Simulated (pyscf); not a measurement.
Elementary routes open to `[F][GeH3]` + `[F][GeH]` [singlet] in the gas phase (singlet surface):
A. `[F][GeH]([F])[GeH3]` (F–Ge broken; Ge–Ge, F–Ge formed)
B. `[F][Ge][F]` [singlet] + `[GeH4]` (F–Ge, Ge–H broken; F–Ge, Ge–H formed)

Optimised with ωB97X-D3(BJ)/def2-SVP in PySCF.

Question: Rank the routes by free-energy barrier at 298 K, lowest first, for ωB97M-D3(BJ)/def2-TZVP energies (ideal gas, 1 atm, RRHO with modes under 100 cm⁻¹ raised to 100, one conformer, R ln 2 for chiral ones without a mode under 150 cm⁻¹).

Answer: B (0.51 eV), A (0.70 eV)

Route B is the fastest of these, ahead of the next by 0.19 eV. The products of B lie at ΔG = -0.99 eV from the separated reactants. At 1200 K B is still the fastest. A: On the reactant side the descent ends in an adduct with a F–Ge contact (not fully relaxed), 0.54 eV under the separated species and 0.50 eV under the saddle at ωB97X-D3(BJ)/def2-TZVP. B: On the reactant side the descent ends in an adduct with a F–Ge contact, 0.62 eV under the separated species and 0.45 eV under the saddle at ωB97X-D3(BJ)/def2-TZVP. On the product side the descent ends in a complex, 0.19 eV under the separated species and 1.06 eV under the saddle at ωB97X-D3(BJ)/def2-TZVP. Only these routes are compared; each barrier is that of the saddle found, and lower ones may exist. Elements up to Kr have no core potential and no relativistic terms here.
